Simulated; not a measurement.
The numbers below are computed, except where a source is named.
Species: Np61+. Configuration: [Ar] 3d10 4s2 4p2. Level of theory: scalar-relativistic Kohn-Sham, r2SCAN, spin-polarised, spherical densities, finite nucleus; open shells are filled with parallel spins first (spin-orbit coupling, left out, can overturn this in heavy ions); meta-GGA in the generalised Kohn-Sham scheme; Fermi nuclear charge, rms radius 5.7436 fm (a radial shooting solver on a logarithmic mesh with Libxc functionals).

Unscreened Slater integrals over Kohn-Sham orbitals (eV). They are taken over the spin-up orbitals.

\begin{tabular}{lr}
integral & value \\ \hline
F0(4p,4p) & 82.618 \\
F2(4p,4p) & 42.710 \\
F0(4p,4s) & 84.240 \\
G1(4p,4s) & 56.275 \\
F0(4p,3d) & 104.21 \\
F2(4p,3d) & 30.979 \\
G1(4p,3d) & 9.9904 \\
G3(4p,3d) & 10.212 \\
F0(4p,3p) & 102.48 \\
F2(4p,3p) & 32.968 \\
G0(4p,3p) & 9.0771 \\
G2(4p,3p) & 10.858 \\
F0(4s,4s) & 86.060 \\
F0(4s,3d) & 107.21 \\
G2(4s,3d) & 10.689 \\
F0(4s,3p) & 105.36 \\
G1(4s,3p) & 11.042 \\
F0(3d,3d) & 185.61 \\
F2(3d,3d) & 95.336 \\
F4(3d,3d) & 61.525 \\
F0(3d,3p) & 173.82 \\
F2(3d,3p) & 83.579 \\
G1(3d,3p) & 90.735 \\
G3(3d,3p) & 60.267 \\
F0(3p,3p) & 167.15 \\
F2(3p,3p) & 83.267 \\
\end{tabular}

Derived for the open shells (J is the average intra-shell exchange parameter used in DFT+U). 4p: J = F2/5 = 8.542 eV.

Timing: the calculation behind this took 0.15 s (wall time) on one thread (processor not recorded).
